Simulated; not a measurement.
Results of a calculation; reference values are marked as such.
Ionisation ladder of radium, from Ra66+ to Ra87+. Each ion is in the ground configuration listed by NIST, and IE = E(next ion) - E(this ion), with E = 0 for the bare nucleus. Level of theory: scalar-relativistic Kohn-Sham, BLYP, spin-polarised, spherical densities, finite nucleus; open shells are filled with parallel spins first (spin-orbit coupling, left out, can overturn this in heavy ions); Fermi nuclear charge, rms radius 5.7211 fm (a radial shooting solver on a logarithmic mesh with Libxc functionals).

species  configuration  E (hartree)  IE, Delta-SCF (eV)  IE, NIST (eV)    kind  error (eV)
Ra66+         [Ar] 3d4  -20350.8247              7650.1           7720  theory       -69.9
Ra67+         [Ar] 3d3  -20069.6888              7818.8           7890  theory       -71.2
Ra68+         [Ar] 3d2  -19782.3543              7988.1           8080  theory       -91.9
Ra69+         [Ar] 3d1  -19488.7963              8157.9           8250  theory       -92.1
Ra70+             [Ar]  -19188.9998              8962.4           8730  theory      +232.4
Ra71+     [Ne] 3s2 3p5  -18859.6396              9112.0           8880  theory      +232.0
Ra72+     [Ne] 3s2 3p4  -18524.7812              9259.3           9040  theory      +219.3
Ra73+     [Ne] 3s2 3p3  -18184.5066              9453.4           9200  theory      +253.4
Ra74+     [Ne] 3s2 3p2  -17837.1003              9606.3          10190  theory      -583.7
Ra75+     [Ne] 3s2 3p1  -17484.0746              9756.6          10360  theory      -603.4
Ra76+         [Ne] 3s2  -17125.5271             10758.1          10720  theory       +38.1
Ra77+         [Ne] 3s1  -16730.1760             10926.8          10890  theory       +36.8
Ra78+             [Ne]  -16328.6245               23766          22900  theory      +866.1
Ra79+     [He] 2s2 2p5  -15455.2356               24173          23300  theory      +873.1
Ra80+     [He] 2s2 2p4  -14566.8909               24573          23750  theory      +822.6
Ra81+     [He] 2s2 2p3  -13663.8645               25111          24160  theory      +951.0
Ra82+     [He] 2s2 2p2  -12741.0535               25529          27830  theory     -2301.3
Ra83+     [He] 2s2 2p1  -11802.8923               25938          28370  theory     -2431.8
Ra84+         [He] 2s2  -10849.6795               29137          29050  theory       +87.4
Ra85+         [He] 2s1   -9778.9004               29563        29479.8  theory       +82.7
Ra86+             [He]   -8692.4980              117367       116853.5  theory      +513.4
Ra87+              1s1   -4379.3447              119168         118930  theory      +238.5

Reference values: NIST Atomic Spectra Database (exp. = measured, semi-emp. = semi-empirical, theory = theoretical value adopted there). Errors are taken from the NIST values before rounding. The ionisation energy per charge of the ion left behind rises most, in proportion, at Ra86+ ([He]), from 343.75 to 1349.0 eV. Open shells are spherical and high-spin; term and fine-structure splittings are not resolved. Spin-orbit splitting is averaged out at the scalar-relativistic level.

Run times: 22 timed runs behind this took 0.04 to 0.15 s of wall time each (median 0.1 s), on one thread (processor not recorded).
